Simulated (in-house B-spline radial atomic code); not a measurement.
Successive ionisation energies of lawrencium; each step leads to the configuration of the next row (after the last: [Ar] 3d10 4s1). NIST's values go from ground level to ground level; the uncertainty of those that are theory runs from under 0.1 % in few-electron ions to several per cent in heavy many-electron ones. Computed with an all-electron radial atomic-structure program (B-spline basis): non-relativistic Hartree-Fock, average of the configuration, point nuclei.

This level leaves out relativity, spin-orbit splitting included, which matters for heavy ions.

```
  ion      configuration  ionisation energy (eV)  tabulated value (eV)  computed minus tabulated (eV)  highest orbital  largest mean radius (bohr)
Lr57+          [Kr] 4d10                  3754.5                  3741                             13               4d                     0.29201
Lr58+           [Kr] 4d9                  3837.6                  3821                             17               4d                     0.29103
Lr59+           [Kr] 4d8                       ?                     ?                              ?                ?                           ?
Lr60+           [Kr] 4d7                  4005.7                  3996                             10               4d                     0.28908
Lr61+           [Kr] 4d6                  4090.6                  4082                              9               4d                     0.28811
Lr62+           [Kr] 4d5                  4176.1                  4165                             11               4d                     0.28715
Lr63+           [Kr] 4d4                  4262.1                  4360                            -98               4d                     0.28619
Lr64+           [Kr] 4d3                  4348.8                  4448                            -99               4d                     0.28524
Lr65+           [Kr] 4d2                       ?                     ?                              ?                ?                           ?
Lr66+           [Kr] 4d1                  4523.9                  4630                           -106               4d                     0.28336
Lr67+  [Ar] 3d10 4s2 4p6                       ?                     ?                              ?                ?                           ?
Lr68+  [Ar] 3d10 4s2 4p5                  4938.7                  5070                           -131               4p                     0.28163
Lr69+  [Ar] 3d10 4s2 4p4                  5022.3                  5160                           -138               4p                     0.28085
Lr70+  [Ar] 3d10 4s2 4p3                  5106.3                  5250                           -144               4p                     0.28007
Lr71+  [Ar] 3d10 4s2 4p2                  5190.8                  5920                           -729               4p                     0.27929
Lr72+  [Ar] 3d10 4s2 4p1                  5275.7                  6030                           -754               4p                     0.27852
Lr73+      [Ar] 3d10 4s2                  5481.8                  6290                           -808               4s                     0.27776
```

(1) Fill in the row of Lr59+.

(2) Fill in the row of Lr65+.

(3) Fill in the row of Lr67+.

Results:

(1) ionisation energy (eV): 3921.3; tabulated value (eV): 3906; computed minus tabulated (eV): 15; highest orbital: 4d; largest mean radius (bohr): 0.29005.

(2) ionisation energy (eV): 4436.1; tabulated value (eV): 4540; computed minus tabulated (eV): -104; highest orbital: 4d; largest mean radius (bohr): 0.2843.

(3) ionisation energy (eV): 4855.5; tabulated value (eV): 4990; computed minus tabulated (eV): -135; highest orbital: 4p; largest mean radius (bohr): 0.28242.

Time and hardware: 18 timed runs behind this needed 0.04 to 0.13 s of wall time each (median 0.06 s), on one thread (processor not recorded).
